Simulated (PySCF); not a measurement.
# [Eu(CH3)3]−: from a saddle point downhill

PySCF 2.14.0, RKS PBE0, Eu lcecp-0-SVP with ECP53, C def2-SVP, H def2-SVP; non-relativistic Hamiltonian with scalar-relativistic core potentials where named; density fitting; no spin-orbit coupling. Relaxed within the symmetry of its start, the geometry (C3h) is

```xyz
13

Eu    0.0000    0.0000    0.0000
C     2.7087   -0.0052    0.0000
H     3.1610    0.5100   -0.8780
H     3.1610    0.5100    0.8780
H     3.1698   -1.0183    0.0000
C    -1.3499    2.3484    0.0000
H    -2.0221    2.4825   -0.8780
H    -2.0221    2.4825    0.8780
H    -0.7030    3.2543    0.0000
C    -1.3588   -2.3432    0.0000
H    -1.1389   -2.9925   -0.8780
H    -1.1389   -2.9925    0.8780
H    -2.4668   -2.2360    0.0000
```

and its lowest harmonic modes are -57, -55, -55, 41, 63, 63 cm⁻¹ (negative: unstable). It was moved along the lowest mode and relaxed again, within the group C3 that the move left.

Question: Where does it end, and how much lower?

Answer: In C3, 0.000 eV lower, after 4 steps:
```xyz
13

Eu    0.0000    0.0000    0.0061
C     2.7096   -0.0044   -0.0014
H     3.1484    0.2896   -0.9826
H     3.1726    0.7013    0.7251
H     3.1726   -0.9909    0.2261
C    -1.3509    2.3487   -0.0014
H    -1.8250    2.5818   -0.9826
H    -2.1936    2.3969    0.7251
H    -0.7282    3.2430    0.2261
C    -1.3586   -2.3443   -0.0014
H    -1.3234   -2.8714   -0.9826
H    -0.9790   -3.0982    0.7251
H    -2.4445   -2.2521    0.2261
```

Question: How do the contacts change?

Answer: 
```csv
contact,saddle (Å),end (Å)
Eu1–C2 (CH3),2.709,2.710
Eu1–C6 (CH3),2.709,2.710
Eu1–C10 (CH3),2.709,2.710
```


Question: Is the end a minimum?

Answer: Probably not: 3 of the modes stay unstable (below −25 cm⁻¹), though so soft as to be near the noise; lowest modes -37, -37, -37, 42, 64, 64 cm⁻¹.

An lcecp potential fixes the number of 4f electrons, so in runs with it no electron can move into or out of that shell.

State: singlet in the valence, with the 4f electrons in the core potential.

Run times: 4 timed runs behind this (inputs of 13 atoms) needed 25 s to 2.4 min of wall time each, on 2 threads of Arm Neoverse V1. The hosts were shared with other jobs.
